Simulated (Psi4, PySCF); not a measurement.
Internal rotation in SMILES CCCCC(F)(F)F (C5H9F3). Scanned: dihedral C1–C2–C3–C4; all other coordinates were relaxed at GFN2-xTB. Points at φ and −φ are mirror images. Heavy atoms are numbered in the order of the SMILES CCCCC(F)(F)F, hydrogens after them in the order of the atoms that carry them; the mirror image has the same energies with the sign of each dihedral reversed.

Computed with: RHF/STO-3G = PySCF 2.14.0 with restricted Hartree-Fock/STO-3G // GFN2-xTB; PBE-D3(BJ)/def2-SVP // GFN2-xTB (Psi4).

Energies relative to the lowest point of each profile, in kcal/mol:

```csv
φ / °,RHF/STO-3G
-165,0.5
-120,3.4
-90,1.8
-45,1.8
-15,5.0
0,5.6
30,3.4
45,1.8
60,1.0
75,1.0
135,2.9
180,0.0
```

Problem. What does PBE-D3(BJ)/def2-SVP give at the same points?

Solution. -165: 0.5; -120: 3.3; -90: 1.6; -45: 1.2; -15: 4.3; 0: 4.9; 30: 2.7; 45: 1.2; 60: 0.5; 75: 0.6; 135: 2.8; 180: 0.0 (kcal/mol).
